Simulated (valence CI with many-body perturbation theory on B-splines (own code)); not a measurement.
Sensitivity of CI+MBPT for Es XXVII

Computed by valence CI with perturbative core correlation (CI+MBPT): five valence electrons over a frozen Dirac-Fock core [Xe] 4f14, a basis of 6 s, 6 p, 5 d, 5 f, 1 g functions for each j, with the one-electron correlation potential Σ1, the two-electron term Σ2, the three-electron term Σ3, Breit, model QED; selected CI, second order for the rest, scaled by the run's own slope (own B-spline code, finite nucleus).

The last digits are not significant, and no measured levels were compared; by estimate large intervals hold to a few tenths of a per cent, small ones and those within an open d or f shell to about a per cent. Only levels of the ground parity were solved; by the run's estimate the other parity begins above the list, which can be wrong where configurations are misplaced.

The reference run has the lowest level (5d3/2^4 5d5/2) J=5/2 and an ionisation energy of 738.966 eV. Its largest variational space holds 9999 state functions.

Levels are named by their leading jj configuration (3d3/2^4 stands for four electrons in 3d with j = 3/2), which in mixed levels can hold well under half, so a name can repeat and another be missing. Letters in brackets count levels of one name in rising energy.

Changed runs:
A. cutoff of virtual states (hartree) 19602 → 53000; Breit term on → off
B. correlating orbitals by l 3 3 3 3 1 → 4 4 0 0 0
C. Davidson tolerance 2e-05 → 0.0003
D. factor on the speed of light 1 → 1.1 (bad on purpose)

Excitation energies of the reference run in cm⁻¹, and shifts in cm⁻¹:

| Level | Reference | A | B | C | D |
| --- | --- | --- | --- | --- | --- |
| (5d3/2^3 5d5/2^2) J=5/2 [a] | 110632 | +1987 | -615 | 0 | -24023 |
| (5d3/2^3 5d5/2^2) J=7/2 [a] | 135010 | +2046 | +366 | 0 | -23653 |
| (5d3/2^3 5d5/2^2) J=3/2 [a] | 137890 | +1924 | +340 | 0 | -23815 |
| (5d3/2^3 5d5/2^2) J=11/2 | 141053 | +2274 | +409 | 0 | -23735 |
| (5d3/2^3 5d5/2^2) J=9/2 | 149247 | +2217 | +844 | 0 | -24119 |
| (5d3/2^3 5d5/2^2) J=5/2 [b] | 155480 | +2096 | +1092 | 0 | -24636 |
| (5d3/2^3 5d5/2^2) J=1/2 | 161623 | +2049 | +1137 | 0 | -25510 |
| (5d3/2^3 5d5/2^2) J=7/2 [b] | 164642 | +2073 | +1335 | 0 | -24135 |
| (5d3/2^3 5d5/2^2) J=3/2 [b] | 197632 | +2045 | +1880 | 0 | -25983 |
| (5d3/2^2 5d5/2^3) J=5/2 [a] | 244390 | +3898 | -406 | 0 | -47042 |
| (5d3/2^2 5d5/2^3) J=7/2 [a] | 261776 | +4071 | +255 | 0 | -48017 |
| (5d3/2^2 5d5/2^3) J=11/2 | 265883 | +4275 | +260 | 0 | -47965 |
| Ionisation energy (eV) | 738.966 | +0.259 | -0.139 | 0 | +2.243 |

No effect on these energies: C.

Run times: 5 timed runs behind this took 54 s to 1.7 min of wall time each (median 98 s), on one thread of Arm Neoverse V1. The hosts were shared with other jobs.
